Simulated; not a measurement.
A made-up structure of CH$_{5}$BOSi, closed shell:

```json
{"atom": "B1", "x (Å)": "-0.4253", "y (Å)": "1.7420", "z (Å)": "-0.1106"}
{"atom": "Si2", "x (Å)": "0.4964", "y (Å)": "0.1016", "z (Å)": "0.4871"}
{"atom": "C3", "x (Å)": "0.0054", "y (Å)": "-1.4658", "z (Å)": "-0.3351"}
{"atom": "O4", "x (Å)": "-0.4267", "y (Å)": "-1.2070", "z (Å)": "1.0097"}
{"atom": "H5", "x (Å)": "-1.6129", "y (Å)": "1.7363", "z (Å)": "-0.2322"}
{"atom": "H6", "x (Å)": "0.5703", "y (Å)": "-1.0398", "z (Å)": "-1.1244"}
{"atom": "H7", "x (Å)": "1.8450", "y (Å)": "0.1506", "z (Å)": "1.1009"}
{"atom": "H8", "x (Å)": "-0.8019", "y (Å)": "-1.5082", "z (Å)": "-1.0633"}
{"atom": "H9", "x (Å)": "0.7369", "y (Å)": "-2.2680", "z (Å)": "-0.4240"}
```

It is relaxed with PBE-D4/def2-SVP and then PBE0-D4/def2-TZVP. Atoms count as bonded within 1.22 times the sum of their covalent radii (H–H: 0.88 Å). The end point is not checked to be a true minimum.

(1) Does its bonding change? (Judge from chemistry; the calculation decides.)

## Answers

(1) By the calculation: Yes. Formed: none; broken: Si2–C3.

Where it ends: The first stage lowers the energy by 4.35 eV in 18 steps. It ends as CH₅BOSi ([BH][SiH][O][CH3]):
B1  (-0.715, 1.502, 0.078)
Si2  (0.641, 0.446, 0.726)
C3  (0.047, -1.776, -0.624)
O4  (0.803, -1.148, 0.390)
H5  (-1.360, 2.291, -0.517)
H6  (0.194, -1.286, -1.593)
H7  (1.418, 0.789, 1.930)
H8  (-1.021, -1.765, -0.379)
H9  (0.380, -2.812, -0.702)
(Å)

Labels in which every atom is bracketed show which atoms are joined, not bond orders.

For scale, one of the runs: PBE0-D4/def2-TZVP relaxation, 160 basis functions, launched by `dft run in.yaml --threads 2 --pin off --events-out ev --progress --plain --max-ram 4352MiB`. Hardware: 2 CPU threads of an Arm Neoverse V2, shared host. Wall time about 39 s.
